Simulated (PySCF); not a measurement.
Computed with TPSSh-D3(BJ)/def2-TZVP // PBE-D3(BJ)/def2-SVP (PySCF). All species are isolated molecules in the gas phase. 

Reference species: [Mo(Cl)6] (neutral, multiplicity 1).

- mean distance from the central atom to its bonded neighbours = 2.315 Å
- HOMO = -8.49 eV
- HOMO–LUMO gap = 2.27 eV
- LUMO = -6.22 eV

Changed species: [Mo(CH3)6] (6 of 6 Cl replaced by CH3; the reference has 0 of 6 Cl replaced by CH3).

Task: Predict the effect on the mean distance from the central atom to its bonded neighbours, HOMO, HOMO–LUMO gap and LUMO.

Result: the mean distance from the central atom to its bonded neighbours drops by 0.159 Å, to 2.156 Å; the HOMO increases by 2.13 eV, to -6.36 eV; the HOMO–LUMO gap goes up by 1.51 eV, to 3.78 eV; the LUMO increases by 3.64 eV, to -2.58 eV.
